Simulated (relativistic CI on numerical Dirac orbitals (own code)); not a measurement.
**Am XXII: q coefficients**

Calculated at this level of theory: Dirac-Coulomb-Breit CI, KLI orbitals optimised for each configuration, derivatives by finite differences, unscaled Slater integrals, QED left out (own radial code, finite nucleus).

Configuration list (outside the closed core [Kr] 4d10 4f14): 5s²5p⁶5d⁶, 5s²5p⁶5d⁵5f, 5s²5p⁶5d⁵6s, 5s²5p⁴5d⁸, 5s5p⁶5d⁷, 5s²5p⁶5d⁴6s², 5p⁶5d⁸, 5s5p⁶5d⁵6s². Levels of other configurations are missing.

With x = (α/α₀)² − 1 an excitation energy changes as ω = ω₀ + qx; K = 2q/ω₀ is the relative enhancement. Terms are leading LS components, so labels can repeat.

Lowest level 5s²5p⁶5d⁶ ³F4.

| Level | ω₀ (cm⁻¹) | q (cm⁻¹) |
| --- | --- | --- |
| 5s²5p⁶5d⁶ ³P2 | 12650 | 764.5 |
| 5s²5p⁶5d⁶ ³P0 | 42299 | 10490 |
| 5s²5p⁶5d⁶ ⁵D3 | 83459 | 99370 |
| 5s²5p⁶5d⁶ ⁵D4 | 89759 | 92760 |
| 5s²5p⁶5d⁶ ⁵D1 | 91225 | 99500 |
| 5s²5p⁶5d⁶ ³G5 | 107451 | 94230 |
| 5s²5p⁶5d⁶ ³H6 | 109717 | 94470 |
| 5s²5p⁶5d⁶ ³F2 | 116137 | 96100 |
| 5s²5p⁶5d⁶ ³D3 | 119650 | 97000 |
| 5s²5p⁶5d⁶ ³P0 | 137004 | 91050 |
| 5s²5p⁶5d⁶ ³P1 | 142925 | 100200 |
| 5s²5p⁶5d⁶ ³D2 | 143052 | 105900 |
| 5s²5p⁶5d⁶ ¹G4 | 145560 | 101000 |
| 5s²5p⁶5d⁶ ³F3 | 150129 | 95490 |
| 5s²5p⁶5d⁶ ⁵D2 | 180077 | 193100 |
| 5s²5p⁶5d⁶ ⁵D0 | 185594 | 190900 |
| 5s²5p⁶5d⁶ ³H4 | 195543 | 192600 |
| 5s²5p⁶5d⁶ ³D3 | 200812 | 189700 |
| 5s²5p⁶5d⁶ ³H5 | 205362 | 193800 |
| 5s²5p⁶5d⁶ ³G3 | 214684 | 195300 |
| 5s²5p⁶5d⁶ ¹I6 | 215123 | 192400 |
| 5s²5p⁶5d⁶ ³D1 | 219207 | 188100 |
| 5s²5p⁶5d⁶ ³F2 | 226345 | 192200 |

At this charge energies of transitions that change n are usually good to better than 1 %, and those within a shell (Δn = 0) to a few per cent. Terms inside the open d or f shell come out too wide with unscaled integrals, by 10 to 20 % near the neutral atom and by less at high charge.

Which transition from the lowest level has the largest |K|?

5s²5p⁶5d⁶ ⁵D3 at 83459 cm⁻¹, K = 2.38.
